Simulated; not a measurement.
The mean radii <r> (bohr) of the occupied orbitals of an atom or ion are listed with their occupations. Method: scalar-relativistic Kohn-Sham, LDA (Slater exchange, VWN5 correlation), spin-polarised, spherical densities, finite nucleus; Fermi nuclear charge, rms radius of each element as measured or else 0.836 A^(1/3) + 0.57 fm; computed with a radial shooting solver on a logarithmic mesh with Libxc functionals.

| orbital | occ. | <r> |
|---|---|---|
| 1s up | 1 | 0.01217 |
| 1s down | 1 | 0.01217 |
| 2s up | 1 | 0.04970 |
| 2s down | 1 | 0.04973 |
| 2p up | 1 | 0.04675 |

Name the element and its charge. Open shells, if any, are filled with parallel spins first.

Answer. Z = 99, einsteinium, charge +94: Es94+ in [He] 2s2 2p1. The 1s radius gives Z: for a bare nucleus <r> = (2 gamma + 1)/(2Z) with gamma = sqrt(1 - (Z/c)^2), 0.01203 bohr for Z = 99, and screening makes it slightly larger (0.01217 here). The occupations add up to 5, and the charge is Z minus that.

Run time: the run behind this took 0.06 s on one thread (processor not recorded).
